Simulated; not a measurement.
Program: an electronic-structure code.

Input file:

```yaml
crystal:
  lattice:
    - [6.6, 0.0, 0.0]
    - [0.0, 6.6, 0.0]
    - [0.0, 0.0, 6.6]
  atoms:
    - { symbol: Nb, position: [0.00165162, 0.00049141, -0.00015851] }
    - { symbol: Nb, position: [0.50228543, 0.00045852, -0.00015712] }
    - { symbol: Nb, position: [0.00165347, 0.50068226, -0.00015339] }
    - { symbol: Nb, position: [-0.00572554, 0.00704238, 0.49984857] }
    - { symbol: Nb, position: [0.2482066, 0.25059985, 0.24998146] }
    - { symbol: Nb, position: [0.50235952, 0.50064304, -0.00015557] }
    - { symbol: Nb, position: [0.4998538, 0.00159239, 0.49983254] }
    - { symbol: Nb, position: [0.74755981, 0.2506028, 0.24997548] }
    - { symbol: Nb, position: [-0.00567721, 0.49428945, 0.49985564] }
    - { symbol: Nb, position: [0.25557355, 0.75054848, 0.2434356] }
    - { symbol: Nb, position: [0.24820607, 0.25059386, 0.74970934] }
    - { symbol: Nb, position: [0.49993857, 0.49959321, 0.49983543] }
    - { symbol: Nb, position: [0.74995615, 0.75063534, 0.24880654] }
    - { symbol: Nb, position: [0.7475435, 0.25059995, 0.74973229] }
    - { symbol: Nb, position: [0.25556859, 0.75054274, 0.75622214] }
    - { symbol: Nb, position: [0.74993673, 0.75063331, 0.75087954] }
    - { symbol: H, position: [0.12480596, 0.75076689, 0.49982312] }
basis:
  ecutwfc: 420.0
kpoints:
  mp_grid: { grid: [3, 3, 3] }
hamiltonian:
  xc: pbe
scf:
  occupations: { method: gaussian, width: 0.1 }
  lower_state_search: "off"
  max_iter: 70
neb:
  images: 5
  f_tol: 0.05
  initial_path: linear
  max_iterations: 8
  final_atoms:
    - { symbol: Nb, position_ang: [-0.00073647, 0.0010013, 0.00017655] }
    - { symbol: Nb, position_ang: [0.49929174, -0.00016553, 0.00254725] }
    - { symbol: Nb, position_ang: [-0.00073731, 0.49889667, 0.00017199] }
    - { symbol: Nb, position_ang: [-0.00062926, 0.00632983, 0.49456979] }
    - { symbol: Nb, position_ang: [0.24925609, 0.24995061, 0.24776941] }
    - { symbol: Nb, position_ang: [0.49929, 0.50007048, 0.00254368] }
    - { symbol: Nb, position_ang: [0.49930712, -0.00019715, 0.50186751] }
    - { symbol: Nb, position_ang: [0.74946448, 0.24994992, 0.24784476] }
    - { symbol: Nb, position_ang: [-0.00063318, 0.49356382, 0.49457202] }
    - { symbol: Nb, position_ang: [0.25029256, 0.74994772, 0.25014627] }
    - { symbol: Nb, position_ang: [0.24923521, 0.24995148, 0.74847147] }
    - { symbol: Nb, position_ang: [0.49930394, 0.50009702, 0.50186685] }
    - { symbol: Nb, position_ang: [0.74831776, 0.74994633, 0.25023158] }
    - { symbol: Nb, position_ang: [0.74939737, 0.24994896, 0.74847905] }
    - { symbol: Nb, position_ang: [0.2556098, 0.7499525, 0.75574716] }
    - { symbol: Nb, position_ang: [0.74281431, 0.74994767, 0.75582769] }
    - { symbol: H, position_ang: [-0.00092073, 0.74995121, 0.6254235] }
  order_check: true
```

Launched with:

```bash
$ dft run input.yaml --threads 4 --pin off --max-ram 10240MiB --backend cpu --events-out ev --progress --plain --runs-dir out
```

Task: What does the program answer?

Result: The input was rejected before any iteration.

```
Error: 17 input errors — fix all and re-run
  1. invalid value for `neb.final_atoms`: atom 0 takes position alone, and under basis.gaussian position_ang alone
  2. invalid value for `neb.final_atoms`: atom 1 takes position alone, and under basis.gaussian position_ang alone
  3. invalid value for `neb.final_atoms`: atom 2 takes position alone, and under basis.gaussian position_ang alone
  4. invalid value for `neb.final_atoms`: atom 3 takes position alone, and under basis.gaussian position_ang alone
  5. invalid value for `neb.final_atoms`: atom 4 takes position alone, and under basis.gaussian position_ang alone
  6. invalid value for `neb.final_atoms`: atom 5 takes position alone, and under basis.gaussian position_ang alone
  7. invalid value for `neb.final_atoms`: atom 6 takes position alone, and under basis.gaussian position_ang alone
[...]
 15. invalid value for `neb.final_atoms`: atom 14 takes position alone, and under basis.gaussian position_ang alone
 16. invalid value for `neb.final_atoms`: atom 15 takes position alone, and under basis.gaussian position_ang alone
 17. invalid value for `neb.final_atoms`: atom 16 takes position alone, and under basis.gaussian position_ang alone
```

Run time: the PBE path search behind this (17 atoms in its input) lasted 0.03 s of wall time on 4 threads of Intel Xeon Platinum 8375C (Ice Lake). The host was shared, so the time is rough. The program was a development build.
